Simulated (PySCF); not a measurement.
Species: [Nb(NH3)(CO)5]-, C5H3NNbO5 (charge -1 and singlet state).
Bonds: Nb1–N2, Nb1–C6, Nb1–C8, Nb1–C10, Nb1–C12, Nb1–C14, C6–O7, C8–O9, C10–O11, C12–O13, C14–O15. Hydrogens: H3, H4, H5 on N2.

Computed by this run: PySCF 2.14.0, PBE0-D3(BJ)/def2-SVP geometry optimisation, gas phase, def2 core potentials past Kr; density fitting, grid level 1; the optimiser is geomeTRIC in internal coordinates, started from a GFN2-xTB structure with every atom displaced at random (about 0.03 Å).

Step 0: E = -18480.3982 eV
```
atom  x, y, z in Å  |  force x, y, z in eV/Å
Nb1     0.0595   -0.0844   -0.3785   -2.907   4.133   3.429
N2     -0.0455   -0.0498    2.4520    0.048  -0.321  -0.774
H3     -0.8069   -0.6825    2.7518    0.697   0.706  -0.059
H4     -0.1260    0.8958    2.8090   -0.566   0.008  -0.014
H5      0.8607   -0.3650    2.7799   -0.040  -0.473   0.019
C6     -0.0462   -0.0223   -2.3659    0.642  -0.728  -0.482
O7     -0.0471   -0.0690   -3.5297   -0.268   0.288  -0.341
C8      2.0492    0.0490   -0.4317   -4.433  -0.989   0.041
O9      3.1516    0.1257   -0.4995    7.164   0.705  -0.378
C10    -2.0146    0.0463   -0.4140   -2.900  -0.048  -0.655
O11    -3.1816    0.1373   -0.5930    2.129  -0.073   0.490
C12     0.0557    1.9973   -0.4559   -0.061   4.414  -1.549
O13     0.0082    3.1687   -0.7223    0.133  -3.543   1.138
C14    -0.0350   -2.0062   -0.4356    0.993  -7.268  -1.963
O15     0.0423   -3.1922   -0.6661   -0.631   3.189   1.100
```

Step 1: E = -18481.4887 eV
```
atom  x, y, z in Å  |  force x, y, z in eV/Å
Nb1     0.0131   -0.0372   -0.3148   -0.635   1.343   1.501
N2     -0.0293   -0.0538    2.3793    0.267   0.088  -0.680
H3     -0.7781   -0.6646    2.7036    0.140   0.190   0.022
H4     -0.1379    0.8838    2.7564   -0.322  -0.029  -0.072
H5      0.8617   -0.3840    2.7385   -0.026  -0.270  -0.064
C6      0.0253   -0.0289   -2.3344    0.037  -0.304  -0.028
O7      0.0613   -0.0716   -3.5007   -0.051   0.133  -0.083
C8      2.0882   -0.0058   -0.4448   -1.257  -0.137   0.295
O9      3.2283    0.0355   -0.5601    1.779   0.080  -0.260
C10    -2.0844    0.1002   -0.3854   -0.670  -0.168  -0.315
O11    -3.2326    0.2024   -0.5674    0.472   0.009   0.183
C12    -0.0388    2.0712   -0.4376    0.071   1.009  -0.580
O13    -0.1113    3.2124   -0.6898    0.053  -0.871   0.393
C14    -0.0070   -2.0748   -0.4190    0.429  -2.489  -0.758
O15     0.0656   -3.2362   -0.6229   -0.287   1.416   0.445
```

**Question.** Estimate the geometry and energy of step 2. (The exact step hangs on the optimiser's Hessian estimate; all steps are aligned on step 1, rigid shifts and turns removed.)

**Answer.** E = -18481.7072 eV, largest force 0.748 eV/Å
```
atom  x, y, z in Å  |  force x, y, z in eV/Å
Nb1    -0.0147   -0.0275   -0.1887    0.060   0.576  -0.473
N2     -0.0077   -0.0495    2.1542    0.084   0.081   0.719
H3     -0.7496   -0.6425    2.5138   -0.107  -0.090  -0.007
H4     -0.1521    0.8727    2.5612   -0.022   0.017  -0.092
H5      0.8618   -0.4018    2.5508    0.021  -0.032  -0.100
C6      0.0092   -0.0217   -2.2205   -0.046  -0.164  -0.220
O7      0.0417   -0.0342   -3.3895   -0.012   0.060   0.067
C8      2.0764    0.0620   -0.3418    0.193  -0.200   0.122
O9      3.2263    0.1356   -0.5113   -0.083   0.043  -0.039
C10    -2.1210    0.0335   -0.3267    0.341   0.031   0.018
O11    -3.2600    0.1038   -0.5346   -0.351  -0.005  -0.023
C12     0.0401    2.0774   -0.3956   -0.279  -0.673   0.159
O13     0.0272    3.2034   -0.6614    0.116   0.633  -0.112
C14    -0.0399   -2.1111   -0.3509    0.151   0.261   0.068
O15    -0.0137   -3.2515   -0.5583   -0.064  -0.537  -0.086
```

The energy changes by -0.2185 eV. The first-order estimate −F·Δx gives -0.5151 eV and the mean of the old and new forces, exact on a quadratic surface, -0.1492 eV. The step makes an angle of 79° with the force vector and moves no atom by more than 0.226 Å.

What follows is the cost of the whole optimisation. Time: 5.2 min of wall time; peak memory 0.96 GiB. Hardware: one thread, AMD EPYC 7R43 (x86_64), shared host with 256 logical CPUs at a one-minute load of 100.
